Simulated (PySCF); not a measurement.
Isomers of C6H5N.

All values: wB97X-D/def2-SVPD (PySCF) at GFN2-xTB geometries, gas phase, one conformer each. Core orbitals are frozen in the response; Δα² is half the sum of the squared differences of the principal polarisabilities.

Problem. Rank by polarisability anisotropy Δα, lowest first.
A. `C1(=N\[H])/C=C(C1)C#C`
B. `[CH2:1]=[C:2]=[CH:3]/[CH:4]=[CH:5]/[C:6]#[N:7]` with C2–C3–C4–C5 180°
C. `C(/C=C/C#CC)#N`

Solution. A (11.93 Å³), C (14.76 Å³), B (15.82 Å³).

All values together:

| SMILES | μ (D) | HOMO (eV) | LUMO (eV) | α (Å³) | Δα (Å³) |
| --- | --- | --- | --- | --- | --- |
| C=C=C/C=C/C#N | 5.29 | -9.01 | -0.38 | 13.42 | 15.82 |
| CC#C/C=C/C#N | 5.61 | -9.08 | -0.46 | 12.68 | 14.76 |
| [H]/N=C1/C=C(C#C)C1 | 2.55 | -8.99 | -0.22 | 12.14 | 11.93 |
| C=C=C=C(C)C#N | 4.45 | -9.04 | -0.94 | 13.46 | 14.71 |

Conformers: `[CH2:1]=[C:2]=[CH:3]/[CH:4]=[CH:5]/[C:6]#[N:7]` with C2–C3–C4–C5 180°.

Cost: 4 timed runs behind this (TDDFT wB97X-D/def2-SVPD; inputs of 12 atoms) took 22 to 43 s of wall time each, on one thread of various Arm Neoverse processors (where recorded). Some hosts were shared with other jobs, which can slow a run.
